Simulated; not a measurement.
Geometry (Å), basis def2-TZVPP:
```xyz
4

Te    -0.03614    -0.98424     0.78497
I      0.19657     1.30204    -0.71545
N     -1.03270    -2.27319    -0.24789
H     -1.31046    -1.91541    -1.16478
```

Output of a run of the program:

```
Functional definition: PBE
integrals: 0.18 GiB planned
1233 factors; integrals over basis functions are off by at most 6.9e-4 eV
mean field: 0.53 GiB planned
mean field evaluation 1: about -16881.8588 eV, gradient 6.1e1 eV
mean field evaluation 2: about -16881.8575 eV, gradient 6.1e1 eV
mean field evaluation 4: about -16892.6824 eV, gradient 3.2e1 eV
mean field evaluation 8: about -16898.6061 eV, gradient 1.1e0 eV
mean field evaluation 16: about -16898.6109 eV, gradient 2.4e-3 eV
mean field evaluation 32: about -16897.2410 eV, gradient 5.3e-6 eV
mean field evaluation 64: about -16859.3370 eV, gradient 3.3e1 eV
mean field -16898.61087662 eV, -621.0124954260 hartree, gradient 6.9e-6 eV, S^2 0.754181; 3 other end points of the search recorded, 0 dependent functions left out
19 core orbitals not correlated
reference -16834.00739089 eV, -618.6383611152 hartree; 10, 9 occupied and 116, 117 virtual orbitals, 1233 factors
Total energy: -16855.32769899 eV, -619.4218679863 hartree
```

Q: Write an input that produces this run.

A: One answer among several that fit: 
Input:
```yaml
crystal:
  periodic: [false, false, false]
  atoms:
    - {symbol: Te, position_ang: [-0.03613614, -0.98424044, 0.78497496]}
    - {symbol: I, position_ang: [0.19657439, 1.30204273, -0.71544716]}
    - {symbol: N, position_ang: [-1.03270065, -2.27319276, -0.24788821]}
    - {symbol: H, position_ang: [-1.31045855, -1.91541269, -1.16478127]}
basis:
  gaussian:
    orbitals: def2-TZVPP
hamiltonian:
  xc: pbe
magnetization: {spin_polarized: true, initial_magnetization: 1}
correlation: {method: rpa, electrons: outside_noble_gas}
```
